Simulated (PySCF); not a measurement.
Dipole moment (D) of eight boron compounds: PBE beside M06-2X, computed with PySCF for isolated molecules in the bases named; differences from unrounded values. The eight are the first of their class met in an unordered collection, after screening for sound electronic states; none was chosen by its value, except that the dipole had to exceed 0.05 D. Each molecule has one DFT geometry for both levels.

```tsv
molecule	basis	M06-2X	PBE	difference
C₂H₄BFO₂, SMILES O[C@@H]1COB1F	def2-TZVP	1.18	1.11	-0.08
C4H8BF, SMILES C(=C/F)/B(C)C	def2-TZVP	1.20	1.09	-0.11
C₃H₇BO₂, SMILES [C@H]1(COB1O)C	def2-TZVP	3.07	2.81	-0.26
C4H6BNO, SMILES C=C1OC(=C)B1N	def2-TZVP	3.50	3.39	-0.11
C3H5BO2, SMILES CC#CB(O)O	def2-TZVP	2.14	2.04	-0.11
C4H5BO2, SMILES B1(OC=CC1=C)O	def2-TZVP	0.70	0.67	-0.03
C3H6BNO, SMILES O(C#N)B(C)C	def2-TZVP	4.31	4.24	-0.07
C₃H₇BN₂, SMILES C=C=CB(N)N	def2-TZVP	1.27	1.44	0.17
```

PBE lies below M06-2X in 7 and above it in 1 of the eight; the mean signed difference is -0.08 and the largest -0.26 D.
